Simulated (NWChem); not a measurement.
|  | SMILES | formula | geometry optimised at |
|---|---|---|---|
| A | [F][Sn]([Br])([NH2])[F] | SnNH2BrF2 | PBE-D3(BJ)/def2-SVP |
| B | [Cl][InH2] | InH2Cl | PBE0/def2-SVP |
| C | N[Se][SeH] | NH3Se2 | PBE-D3(BJ)/def2-SVP |
| D | [F][Bi]([Br])[Br] | BiBr2F | PBE-D3(BJ)/def2-SVP |

Problem. Rank by dipole moment, lowest first, as NWChem gives it at Hartree-Fock/def2-SVP; def2 core potentials past Kr. Flexible species stand in one conformer each, which need not be the lowest.

Solution. C (1.72 D), A (2.72 D), B (3.15 D), D (4.86 D)
